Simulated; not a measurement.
Pm V, configuration [Kr] 4d10 4f3 5p6 6p2 (not the ground configuration). Calculated with a radial shooting solver on a logarithmic mesh with Libxc functionals: Dirac Kohn-Sham, PBE, spin-unpolarised, spherical densities, point nucleus; open shells fill j = l - 1/2 first.

Normalised radial functions P(r) = r R(r) (large component), r in bohr:

r,5s1/2,5p1/2,4f7/2
0.0008246,0.0359,0.0022,0.0000
0.001109,0.0459,0.0031,0.0000
0.001491,0.0583,0.0044,0.0000
0.002004,0.0734,0.0064,0.0000
0.002716,0.0917,0.0095,0.0000
0.003651,0.1119,0.0142,0.0000
0.004909,0.1332,0.0214,0.0000
0.0066,0.1529,0.0325,0.0000
0.008874,0.1664,0.0491,0.0000
0.01193,0.1663,0.0736,0.0000
0.01604,0.1430,0.1078,0.0001
0.02174,0.0843,0.1529,0.0004
0.02923,-0.0113,0.2015,0.0011
0.0393,-0.1328,0.2401,0.0032
0.05283,-0.2402,0.2411,0.0088
0.07103,-0.2633,0.1686,0.0226
0.0955,-0.1353,0.0029,0.0545
0.1284,0.1306,-0.2159,0.1211
0.174,0.3706,-0.3564,0.2490
0.234,0.3087,-0.2413,0.4472
0.3145,-0.1147,0.1380,0.7033
0.4229,-0.5384,0.4962,0.9521
0.5686,-0.4310,0.4260,1.0907
0.7644,0.2520,-0.1432,1.0427
1.028,0.9115,-0.7779,0.8289
1.393,0.9959,-0.9819,0.5319
1.873,0.5936,-0.6869,0.2650
2.518,0.1993,-0.2841,0.0935
3.385,0.0350,-0.0658,0.0212
4.551,0.0026,-0.0071,0.0025
6.119,0.0001,-0.0003,0.0001
8.227,0.0000,0.0000,0.0000

5s1/2 (empty): eigenvalue -97.326 eV, 4 radial nodes at r = 0.0284, 0.112, 0.294, 0.695 bohr, <r> = 1.33 bohr, 90 % of the charge inside 1.89 bohr. 5p1/2: eigenvalue -78.020 eV, 3 radial nodes at r = 0.0959, 0.286, 0.719 bohr, <r> = 1.45 bohr, 90 % of the charge inside 2.07 bohr. 4f7/2 (empty): eigenvalue -65.582 eV, 0 radial nodes, <r> = 0.842 bohr, 90 % of the charge inside 1.38 bohr.

The run behind this needed 0.13 s of wall time on one thread (processor not recorded).
